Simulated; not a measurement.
Correlation energies from several functionals, in hartree. Species: Ba [Xe] 6s2; Cn [Rn] 5f14 6d10 7s2; Ne3+ [He] 2s2 2p3; Au46+ [Ar] 3d10 4s2 4p3; Yb2+ [Xe] 4f14. All-electron calculation, non-relativistic Kohn-Sham, r2SCAN, spin-polarised, spherical densities, point nucleus; meta-GGA in the generalised Kohn-Sham scheme. Program: a radial shooting solver on a logarithmic mesh with Libxc functionals. Every spin shell is full or empty, so the densities are truly spherical. Functionals are evaluated on that one density, not self-consistently.

PW92: Ba -5.3547; Cn -12.205; Ne3+ -0.51027; Au46+ -4.1176; Yb2+ -7.0485
VWN5: Ba -5.3772; Cn -12.251; Ne3+ -0.51321; Au46+ -4.1314; Yb2+ -7.0782
PZ: Ba -5.3558; Cn -12.223; Ne3+ -0.50130; Au46+ -4.1229; Yb2+ -7.0518
PBEsol: Ba -3.4022; Cn -8.2435; Ne3+ -0.24136; Au46+ -2.1793; Yb2+ -4.5968
PW91: Ba -3.2496; Cn -7.9270; Ne3+ -0.22551; Au46+ -2.1527; Yb2+ -4.4042
AM05: Ba -4.9942; Cn -11.581; Ne3+ -0.45645; Au46+ -3.8312; Yb2+ -6.6238
TPSS: Ba -3.0124; Cn -7.4180; Ne3+ -0.20489; Au46+ -1.8883; Yb2+ -4.0976
revTPSS: Ba -3.0502; Cn -7.4700; Ne3+ -0.21184; Au46+ -1.9015; Yb2+ -4.1331
r2SCAN: Ba -3.0306; Cn -7.4711; Ne3+ -0.20244; Au46+ -1.9285; Yb2+ -4.1658
B95: Ba -3.6869; Cn -9.2850; Ne3+ -0.23422; Au46+ -2.7328; Yb2+ -5.0841

Run times: 5 timed runs behind this took 0.1 to 0.39 s of wall time each (median 0.26 s), on one thread (processor not recorded).
